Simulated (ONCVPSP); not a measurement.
## Pseudopotentials across the periodic table

Generated with ld1.x 7.5 (TM, RRKJ, ultrasoft, PAW), atompaw 4.2 or ONCVPSP 4.0.1. The cutoff is in Ry: for ld1.x and atompaw files where the sum of valence levels is converged to 10 mRy in a Bessel basis, for ONCV files where the hardest occupied wave has 1 mHa per electron of residual kinetic energy. The error is the largest all-electron minus pseudo excitation energy over each file’s own four to seven test configurations (ionisations up to +4, promotions, holes and added fractions of an electron), all of which were solved. The labels leave out finer settings (local radius, basis sizes, second energies), which also bear on the numbers. Spin-polarised tests are not counted. The rows are a selection from randomly drawn settings: files with unsolved tests, undetermined cutoffs or missed reference levels are left out.

A true bound ghost makes a file unfit for plane-wave use even where its test errors are small: the radial tests pick states by their node count and pass the ghost by.

```csv
element,potential,cutoff (Ry),largest error (meV),bound ghosts
Mg,"ONCV, PBE, scalar-relativistic, rc 1.45/1.30 (sp), local smoothed, core correction no, reference 2s2 2p6 3s2, qcut 8.3/13.5, projectors 2/2",114,-1.9,none
Te,"ONCV, PBE, scalar-relativistic, rc 1.65/1.90/1.05 (spd), local smoothed, core correction yes, reference 4d10 5s2 5p3, qcut 3.7/3.7/10.3, projectors 2/1/2",95,-8.7,"s, p"
Bi,"ONCV, PBEsol, scalar-relativistic, rc 1.30/1.50/1.80 (spd), local smoothed, core correction yes, reference 5s2 5p6 5d10 6s2 6p3, qcut 10.6/11.4/10.1, projectors 2/2/2",80,-23,none
Bk,"ONCV, PBEsol, scalar-relativistic, rc 1.90/2.50/0.90/1.50 (spdf), local smoothed, core correction no, reference 5d10 5f9 6s2 6p6 7s1.5, qcut 6.4/5.5/11.4/10.9, projectors 3/3/2/2",102,-321,"s, p"
Fm,"ONCV, PW91, scalar-relativistic, rc 1.95/1.60/1.30/1.25 (spdf), local smoothed, core correction no, reference 5d10 5f12 6s2 6p6 7s2, qcut 7.3/5/11.2/14.1, projectors 2/2/2/2",149,+34,"s, p"
```

**Question.** Fill in the row for Kr: ONCV, PBEsol, scalar-relativistic, rc 1.10/1.10/0.75/0.95 (spdf), local smoothed, core correction yes, reference 3d10 4s2 4p5.5, qcut 5.5/8/24.1/12.2, projectors 2/2/3/2.

**Answer.** cutoff 422 Ry, largest error -15 meV, bound ghosts: s, p.

**Question.** Fill in the row for Kr: ONCV, PBE, scalar-relativistic, rc 0.90/0.90/0.75 (spd), local smoothed, core correction yes, reference 3s2 3p6 3d10 4s2 4p6, qcut 11.5/19.6/20.2, projectors 2/2/1.

**Answer.** cutoff 338 Ry, largest error -6.6 meV, bound ghosts: none.

Run times: 7 timed runs behind this took 2.4 to 7.4 s of wall time each (median 3.7 s), on one thread (processor not recorded).
